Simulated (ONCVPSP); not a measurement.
# Scattering properties, ONCV potential for Ag (Z = 47)

```json
{
 "Element": "silver (Ag)",
 "Generator": "ONCVPSP 4.0.1",
 "Type": "optimised norm-conserving Vanderbilt (ONCV)",
 "Functional": "LDA (Perdew-Zunger)",
 "Relativity": "scalar-relativistic",
 "Frozen core": "[Ar] 3d10",
 "Valence charge": "19",
 "Reference configuration": "4s2 4p6 4d8 (charge +3)",
 "Partial waves": "4s: rc 0.90 bohr, ncon 3, nbas 7, qcut 6.4 1/bohr, 3 projectors, debl 2.9 Ha; 4p: rc 0.95 bohr, ncon 3, nbas 6, qcut 8.2 1/bohr, 1 projector; 4d: rc 1.40 bohr, ncon 4, nbas 8, qcut 12 1/bohr, 2 projectors, debl 1.6 Ha; f scattering state at 0.12 Ha: rc 1.20 bohr, ncon 4, nbas 8, qcut 8.5 1/bohr, 1 projector",
 "Local potential": "polynomial inside 0.80 bohr (lpopt 5, dvloc0 3 Ha)",
 "Core correction": "Teter function, fcfact 4.5, rcfact 1.7"
}
```

In the s channel the program set the typed energies aside and used -4.914, 0.250, 3.150 Ha. In the d channel the program set the typed energies aside and used -1.616, 0.250 Ha.

The phase is arctan(r·R′/R) of the radial function R(r), unwrapped; energies in Ha, scanned from -6 to 5 Ha. A pole is an energy at which the radial function vanishes at the test radius. The pseudo phase is shifted by a multiple of π to meet the all-electron one at the reference energy, and phase errors are pseudo minus all-electron; the curves can meet again beyond the range given. Levels narrower than the energy grid can be missing from the lists of poles.

**Question.** For each channel, where are the poles, and over which energies does the pseudopotential scatter like the atom?

**Answer.**

| channel | radius (bohr) | reference energy (Ha) | poles, all-electron | poles, pseudo | unbroken range about the reference energy with phases within 0.05 rad | phase error 1 Ha above the reference energy (rad) |
| --- | --- | --- | --- | --- | --- | --- |
| s | 0.91 | -4.91 | 3.78 | 3.78 | the whole range | +0.000 |
| p | 0.96 | -3.56 | 3.91 | 2.06 | below 1.6 | -0.003 |
| d | 1.42 | -1.62 | 0.07 | 0.07 | the whole range | +0.000 |
| f | 1.22 | 0.12 | 4.00 | 4.36 | the whole range | +0.004 |

Phases in the f channel:

```
E (Ha)  all-electron  pseudo
 -5.96         1.256   1.258
 -5.68         1.246   1.248
 -5.40         1.235   1.237
 -5.12         1.223   1.225
 -4.84         1.210   1.211
 -4.56         1.195   1.197
 -4.28         1.178   1.180
 -4.00         1.160   1.162
 -3.72         1.139   1.141
 -3.44         1.115   1.117
 -3.16         1.087   1.090
 -2.88         1.055   1.058
 -2.60         1.017   1.020
 -2.32         0.971   0.974
 -2.04         0.915   0.919
 -1.76         0.847   0.850
 -1.48         0.760   0.764
 -1.20         0.650   0.653
 -0.92         0.507   0.510
 -0.64         0.324   0.326
 -0.36         0.099   0.100
 -0.08        -0.159  -0.158
  0.20        -0.418  -0.418
  0.48        -0.650  -0.649
  0.76        -0.840  -0.838
  1.04        -0.990  -0.986
  1.32        -1.106  -1.101
  1.60        -1.198  -1.190
  1.88        -1.271  -1.262
  2.16        -1.331  -1.321
  2.44        -1.382  -1.369
  2.72        -1.425  -1.410
  3.00        -1.463  -1.446
  3.28        -1.496  -1.477
  3.56        -1.527  -1.504
  3.84        -1.556  -1.530
  4.12        -1.582  -1.552
  4.40        -1.608  -1.574
  4.68        -1.634  -1.594
  4.96        -1.659  -1.613
```

Timing: the ONCVPSP run behind this took 3.3 s of wall time on one thread (processor not recorded).
